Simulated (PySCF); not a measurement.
A small calculation by hand: oscillator strength and radiative lifetime

In(F)2(Cl)(NH3) (ClF₂H₃InN), SMILES N.[F][In]([Cl])[F] (of its parts, which are bonded in the computed structure), neutral, multiplicity 1.

Coordinates come from a B3LYP-D3(BJ)/def2-SVP optimisation. The structure was generated by enumeration; whether it is a known compound was not checked. The def2 effective core potentials stand for the cores of In; spin–orbit coupling is left out.

PySCF with TDA-LC-ωPBE/def2-SVPD puts the first singlet state with f over 0.02 at 6.46 eV (vertical), with the transition dipole (0.000, 0.000, 0.447) in atomic units.

Question: Find the oscillator strength, the wavelength and the radiative lifetime that this transition would have in vacuum if emission retraced absorption.

Answer: 
|μ|² = 0.1998 au, so |μ| = 1.14 D. ΔE = 6.46/27.211 = 0.2374 hartree. f = (2/3) ΔE |μ|² = 0.032 (the program prints 0.032).
λ = 1239.84/6.46 = 192 nm; ν = 52103 cm⁻¹.
Einstein's coefficient A = 0.6670 ν² f s⁻¹ (ν in cm⁻¹) = 5.7e7 s⁻¹, so τ = 1/A = 17 ns. This state is S1. The figure is the radiative limit of this one transition; relaxation, internal conversion, crossing to triplets and a medium change what is measured.
